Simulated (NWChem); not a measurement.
```
               SMILES          formula  geometry optimised at
-  ------------------  ---------------  ---------------------
A      [Sn]([F])[CH3]  CH3FSn, singlet          PBE0/def2-SVP
B        [CH3][Sn][I]  CH3ISn, singlet          PBE0/def2-SVP
C  [OH][In]([SH])[SH]          InH3S2O          PBE0/def2-SVP
D  [OH][Ga]([SH])[SH]          GaH3S2O          PBE0/def2-SVP
```

Problem. Rank by static isotropic polarisability, lowest first, as NWChem gives it at PBE0/def2-SVPD; def2 core potentials past Kr. Flexible species stand in one conformer each, which need not be the lowest.

Solution. A (55.9 bohr³), D (75.4 bohr³), C (86.1 bohr³), B (97.9 bohr³)
